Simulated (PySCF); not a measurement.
PySCF was given this input:
```python
from pyscf import gto, scf, dft

mol = gto.M(
    atom='''
S    -0.809559   -0.037650    0.594607
S     0.809559    0.037650   -0.594607
H    -2.809518   -0.133608   -1.604848
H     1.718631    0.081268    0.405146
''',
    basis='sto-3g',
    charge=1,
    spin=1,
    verbose=4,
)

mf = dft.UKS(mol)
mf.xc = 'pbe'
mf.kernel()
mo_i, mo_e, stable_i, stable_e = mf.stability(internal=True, external=False, return_status=True, nroots=6, tol=1e-6)
print('internally stable:', stable_i, ' externally stable:', stable_e)
if not stable_i:
    umf = mf.copy()
    umf.scf_summary = {}
    umf.kernel(umf.make_rdm1(mo_i, mf.mo_occ))
```

### Question
Predict the number of basis functions from PBE/STO-3G in PySCF.

### Answer
20

### Question
What <S^2> does PBE/STO-3G give?

### Answer
1.556

### Question
Predict the nuclear repulsion energy from PBE/STO-3G.

### Answer
82.1894 Eh

### Question
Estimate the total energy that PBE/STO-3G returns for this input.

### Answer
-787.9955 Eh

These values belong to the state on which the SCF converged, which isn't shown to be the lowest.
